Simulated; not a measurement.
Problem. Species: Fm I. Configuration: [Rn] 5f12 7s1 7d1 (not the ground configuration). Method: scalar-relativistic Kohn-Sham, PBEsol, spin-unpolarised, spherical densities, finite nucleus; Fermi nuclear charge, rms radius 5.89 fm (estimated from 0.836 A^(1/3) + 0.57 fm); computed with a radial shooting solver on a logarithmic mesh with Libxc functionals. Some entries of the table are withheld. Estimate them.

| orbital | occ. | eigenvalue (eV) | <r> (bohr) |
|---|---|---|---|
| 1s | 2 | -142519.2 | 0.01200 |
| 2s | 2 | (1) | 0.05033 |
| 2p | 6 | -22147.30 | 0.04812 |
| 3s | 2 | -7137.131 | 0.1302 |
| 3p | 6 | -5667.067 | (2) |
| 3d | 10 | -4550.607 | 0.1247 |
| 4s | 2 | -1904.857 | 0.2795 |
| 4p | 6 | -1426.269 | 0.3048 |
| 4d | 10 | -1001.024 | 0.3149 |
| 4f | 14 | -570.8251 | 0.3047 |
| 5s | 2 | -440.0539 | 0.5667 |
| 5p | 6 | -286.3524 | 0.6432 |
| 5d | 10 | (3) | 0.7433 |
| 6s | 2 | (4) | 1.253 |
| 6p | 6 | -29.3053 | 1.605 |
| 5f | 12 | -9.3132 | 1.118 |
| 7s | 1 | (5) | 3.512 |
| 7d | 1 | -0.7037 | 12.27 |

Solution. 
(1) 2s eigenvalue (eV): -27544.05
(2) 3p <r> (bohr): 0.1364
(3) 5d eigenvalue (eV): -140.7611
(4) 6s eigenvalue (eV): -64.2070
(5) 7s eigenvalue (eV): -7.0694

The run behind this needed 0.22 s of wall time on one thread (processor not recorded).
